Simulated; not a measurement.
The gradient vanishes at this geometry of TiCl4.

```xyz
5

Ti     0.0000     0.0000     0.0000
Cl     1.7459    -0.5642    -1.1793
Cl     0.6236     0.4974     2.0299
Cl    -0.9629     1.7326    -0.9098
Cl    -1.4067    -1.6658     0.0592
```
Charge 0, spin multiplicity 1.

Question: Is this stationary point a minimum or a saddle point for B3LYP (VWN5)/def2-TZVP, unrestricted as run? Give the evidence from the Hessian.

Answer: Minimum. Vibrational wavenumbers (cm⁻¹): 114, 114, 136, 136, 136, 382 (the lowest ones). No other multiplicity that converged ends lower. At this point <S²> = 0.00.
